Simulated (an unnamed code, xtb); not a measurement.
**Ranking isomers of C6H4BCl**

10 gas-phase structures of C6H4BCl, from a drawn sample of its isomers (lower ones may exist). Each was relaxed with GFN2-xTB:

A. `C#CC1=CBC(Cl)=C1`, a singlet
B. `C#CB1C=CC=C1Cl`, a singlet
C. `C#CC1=CC(Cl)=CB1`, a singlet
D. `C#CC1=CB(Cl)C=C1`, a singlet
E. `C#CC1=C(Cl)C=CB1`, a singlet
F. `C#CC1=CBC=C1Cl`, a singlet
G. `C#CB1C=CC(Cl)=C1`, a singlet
H. `C#CC1=C(Cl)BC=C1`, a singlet
I. `C#CC1=CC=CB1Cl`, a singlet
J. `C#CC1=CC=C(Cl)B1`, a singlet

Problem. Make a reasoned guess at their ranking by r2SCAN-D4/def2-SVP single-point energy.

Solution. Calculated order at r2SCAN-D4/def2-SVP: I (0.0), D (0.4), G (23.5), B (27.1), C (36.2), E (36.8), F (37.1), H (39.9), A (40.2), J (40.5) kcal/mol. Less than 1 kcal/mol parts I and D; C and E; E and F; H and A; A and J, so the order within those pairs means little.

Energies above the lowest of each column, in kcal/mol; the last columns are at PBE0-D3(BJ)/def2-SVP geometries and were run for some of them only (a dash: not run or not comparable):

| structure | GFN2-xTB | HF/STO-3G | r2SCAN-D4/def2-SVP | PBE0-D3(BJ)/def2-SVP | CCSD(T)/def2-SVP + ΔMP2/def2-TZVPP |
| --- | --- | --- | --- | --- | --- |
| I | 0.3 | 1.1 | 0.0 | 0.0 | 0.0 |
| D | 0.0 | 0.0 | 0.4 | 0.5 | 0.0 |
| G | 22.7 | 19.6 | 23.5 | 25.3 | 21.7 |
| B | 24.6 | 20.5 | 27.1 | – | – |
| C | 18.6 | 33.7 | 36.2 | – | – |
| E | 19.4 | 33.3 | 36.8 | – | – |
| F | 18.7 | 33.6 | 37.1 | – | – |
| H | 20.9 | 33.7 | 39.9 | – | – |
| A | 20.5 | 33.9 | 40.2 | – | – |
| J | 21.5 | 33.4 | 40.5 | – | – |

CCSD(T)/def2-SVP + ΔMP2/def2-TZVPP has D and I within 1 kcal/mol of each other at the bottom, and every level picks one of them. CCSD(T)/def2-SVP + ΔMP2/def2-TZVPP orders those it was run on as D (0.0), I (0.0), G (21.7) kcal/mol. Less than 1 kcal/mol parts D and I, so the order within that pair means little. Frequencies (GFN2-xTB) were run for D, G, I alone. The ΔMP2 step shifts differences by up to 4.1 kcal/mol, which makes them less sure. ΔMP2 is the change of the MP2 energy from the smaller to the larger basis.

Over these structures GFN2-xTB departs from r2SCAN-D4/def2-SVP by 8.5 kcal/mol on average once a common shift is removed. The r2SCAN-D4/def2-SVP energy: about 1.6 s on a shared host (unnamed code).

Hardware used for the timed runs behind this: 2 threads of Intel Xeon 6975P-C (Granite Rapids). The machines were shared, and the unnamed code was a development build.
